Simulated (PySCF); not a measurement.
B(All)(F)(OH) (C3H6BFO), SMILES C(CB(O)F)=C. Heavy atoms are numbered as in [B:1]([CH2:2][CH:3]=[CH2:4])([F:10])[OH:11]. Hydrogens are named by the atom that carries them.

The structure is a stationary point at B3LYP-D3(BJ)/def2-SVP. The structure was generated by enumeration, and PubChem lists no compound with its InChIKey, so it may never have been made. One conformer was computed; it need not be the lowest.

All values below come from PBE/def2-TZVP run with PySCF.

ESP charges are fitted to the potential on shells at 1.4 to 2.0 van der Waals radii. Atomic charges (e), one atom of each kind:

```
atom      meta-Löwdin  Mulliken  ESP fit  Löwdin
--------  -----------  --------  -------  ------
B1               0.51      0.30     0.63   -0.92
C2 (CH2)        -0.36     -0.26    -0.52   -0.20
C3 (CH)         -0.09     -0.14     0.10   -0.20
C4 (CH2)        -0.30     -0.30    -0.57   -0.23
H on C2          0.14      0.13     0.15    0.17
H on C3          0.12      0.12     0.10    0.15
H on C4          0.12      0.12     0.22    0.13
F10             -0.28     -0.22    -0.27    0.34
O11 (OH)        -0.48     -0.33    -0.56    0.24
H on O11         0.35      0.32     0.36    0.22
```

Computed Mayer and Wiberg (Löwdin basis) orders of the bonds:
```json
[
 {"bond": "B1–C2", "Mayer": "0.99", "Wiberg": "1.17"},
 {"bond": "C2–C3", "Mayer": "0.99", "Wiberg": "1.23"},
 {"bond": "C3–C4", "Mayer": "1.92", "Wiberg": "2.15"},
 {"bond": "B1–F10", "Mayer": "1.21", "Wiberg": "2.07"},
 {"bond": "B1–O11", "Mayer": "1.43", "Wiberg": "2.06"}
]
```
